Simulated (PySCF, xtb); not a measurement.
Breaking the Al1–H4 bond in Al2Br2H4 (SMILES [AlH2][Br].[AlH2][Br]) (multiplicity 1 held, fragments rigid). Energies count from the point at 1.566 Å.
Geometry at that point (charge 0, multiplicity 1):
```xyz
8

Al     1.71223     0.01316    -0.00901
Al    -1.71221    -0.01328    -0.01236
Br    -0.01388     1.79799    -0.00539
H      2.41859     0.02667     1.38890
H      2.39371     0.01028    -1.41938
Br     0.01387    -1.79793     0.01534
H     -2.42142    -0.01070     1.38417
H     -2.39081    -0.02666    -1.42406
```

Unrestricted levels (U-) break spin symmetry where that is lower. Left out are points that failed, MP2 points in a non-variational dive below the minimum, coupled-cluster points behind a sign of a changed root (a jump of the amplitudes, or a one-step jump against full CI or MRCI), small-basis points behind a change of solution, and semi-empirical points at long bonds. Levels need not reach the same state.

Rows in LANL2DZ carry no dispersion term and start afresh at each structure. LANL2DZ brings its own core potentials from Na on.

Codes used: PySCF for LANL2DZ rows; xtb for the GFN methods. Values without a source in brackets are computed. The GFN methods have no spin term and hold the electronic entropy of 300 K.

Energies in eV.

```
R (Å)    GFN2-xTB  U-HF/LANL2DZ  R-B3LYP/LANL2DZ  U-B3LYP/LANL2DZ
-----  ----------  ------------  ---------------  ---------------
1.253        0.90          1.19             1.18             1.18
1.410        0.11          0.25             0.26             0.26
1.566        0.00          0.00             0.00             0.00
1.723        0.15          0.13             0.11             0.11
1.880        0.41          0.48             0.41             0.41
2.115        0.89          1.19             1.02             1.02
2.349        1.41          1.91             1.68             1.68
2.741  (withheld)          2.51             2.70             2.68
3.133        3.16          2.72             3.52             3.25
3.602  (withheld)          2.80             4.25             3.53
4.229        4.69          2.83             4.88         left out
5.012        5.07          2.84             5.32         left out
```

What belongs in the gaps?


- 2.741, GFN2-xTB: 2.32
- 3.602, GFN2-xTB: 3.99

Doubts at one or more of the structures used: a spin-contaminated determinant (U-HF/LANL2DZ, U-B3LYP/LANL2DZ).
